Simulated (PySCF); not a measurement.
Stretching AcC

Set-up: Ac ANO-RCC-VDZP, C ANO-RCC-VDZP; spin-free X2C with a Gaussian nucleus (PySCF 2.14). Energies in eV from Ac (6d1 7s2) + C in their ground configurations at the same level. State: quartet, about 0.1 electrons in the 5f shell (Mulliken).

```json
{"R (Å)": "1.905", "PBE0": "-2.265", "CAM-B3LYP": "-1.890", "PBEsol": "-2.840"}
{"R (Å)": "1.994", "PBE0": "-2.920", "CAM-B3LYP": "-2.560", "PBEsol": "-3.492"}
{"R (Å)": "2.082", "PBE0": "-3.289", "CAM-B3LYP": "-2.940", "PBEsol": "-3.861"}
{"R (Å)": "2.148", "PBE0": "-3.421", "CAM-B3LYP": "-3.079", "PBEsol": "-3.996"}
{"R (Å)": "2.215", "PBE0": "-3.456", "CAM-B3LYP": "-3.119", "PBEsol": "-4.037"}
{"R (Å)": "2.281", "PBE0": "-3.415", "CAM-B3LYP": "-3.082", "PBEsol": "-4.004"}
{"R (Å)": "2.370", "PBE0": "-3.271", "CAM-B3LYP": "-2.944", "PBEsol": "-3.871"}
{"R (Å)": "2.481", "PBE0": "-2.997", "CAM-B3LYP": "-2.684", "PBEsol": "-3.609"}
{"R (Å)": "2.614", "PBE0": "-2.627", "CAM-B3LYP": "-2.347", "PBEsol": "-3.212"}
```

Q: Put a parabola through the three lowest points of the PBE0 curve and estimate Re, k and ωe (reduced mass 11.4 u; 1 eV/Å² = 0.16022 mdyn/Å; ωe = 1302.8·√(k/μ) cm⁻¹).

A: Through R = 2.148, 2.215, 2.281 Å the second-order coefficient is 8.60 eV/Å², so Re ≈ 2.212 Å, k ≈ 2.76 mdyn/Å and ωe ≈ 640 cm⁻¹. A polynomial fit of higher order to the unrounded PBE0 energies gives Re = 2.210 Å, k = 2.82 mdyn/Å, ωe = 648 cm⁻¹; anharmonicity and rounding make the difference.

The higher-order fit for each curve: PBE0: Re = 2.210 Å, ωe = 648 cm⁻¹, De = 3.46 eV; CAM-B3LYP: Re = 2.213 Å, ωe = 650 cm⁻¹, De = 3.12 eV; PBEsol: Re = 2.215 Å, ωe = 632 cm⁻¹, De = 4.04 eV.

⟨S²⟩ of the unrestricted solution departs from its pure value on part of the curve, where spin states mix. Spin–orbit coupling is left out, which matters for elements this heavy, above all for dissociation energies. The state is the lowest single determinant that the PBE0 search found; with open d or f shells the true ground state can be another one.
